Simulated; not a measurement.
Values are calculated unless marked as measured or tabulated.
Problem. Ra II, 87 electrons, occupied as [Rn] 7s0.75 7p0.25 (fractional occupations, a model configuration). Level of theory: scalar-relativistic Kohn-Sham, RPBE, spin-polarised, spherical densities, finite nucleus; open shells are filled with parallel spins first (spin-orbit coupling, left out, can overturn this in heavy ions); Fermi nuclear charge, rms radius 5.7211 fm (a radial shooting solver on a logarithmic mesh with Libxc functionals). Some entries of the table are withheld. Estimate them.

orbital,occ.,eigenvalue (hartree),r(max) (bohr),<r^2> (bohr^2)
1s up,1,-3826.680,0.008784,0.0002963
1s down,1,-3826.680,0.008784,0.0002963
2s up,1,-703.5331,0.05166,0.004453
2s down,1,-703.5330,0.05166,0.004453
2p up,3,-593.1155,0.04364,0.003896
2p down,3,-593.1154,0.04364,0.003896
3s up,1,-174.6938,0.1459,0.02853
3s down,1,-174.6937,0.1459,0.02853
3p up,3,-143.6556,0.1476,0.03012
3p down,3,-143.6555,0.1476,0.03012
3d up,5,-114.8001,0.1204,0.02502
3d down,5,-114.8000,0.1204,0.02502
4s up,1,-43.02771,0.3260,0.1334
4s down,1,-43.02753,0.3260,0.1334
4p up,3,-32.86680,0.3463,0.1543
4p down,3,-32.86660,0.3463,0.1543
4d up,5,-21.99099,0.3502,0.1700
4d down,5,-21.99076,0.3502,0.1700
4f up,7,-10.23655,0.3080,0.1772
4f down,7,-10.23631,0.3080,0.1772
5s up,1,-9.12041,0.6890,0.5987
5s down,1,-9.12002,0.6890,0.5987
5p up,3,-6.08828,0.7653,0.7652
5p down,3,-6.08778,0.7653,0.7651
5d up,5,-2.76509,0.8810,1.129
5d down,5,-2.76418,0.8809,1.129
6s up,1,-1.50285,1.519,3.135
6s down,1,-1.50055,1.520,3.126
6p up,3,-0.82812,1.833,(1)
6p down,3,-0.82323,1.831,(2)
7s up,0.75,-0.29564,3.850,20.67
7s down,0,-0.27720,3.846,19.45
6d up,0,-0.23777,2.815,14.83
6d down,0,-0.22307,2.762,13.75
7p up,0.25,-0.18370,5.023,36.43

Solution. 
(1) 6p up <r^2> (bohr^2): 4.887
(2) 6p down <r^2> (bohr^2): 4.840

Run time: the run behind this took 0.34 s (wall time) on one thread of Arm Neoverse V2. The host was shared with other jobs.
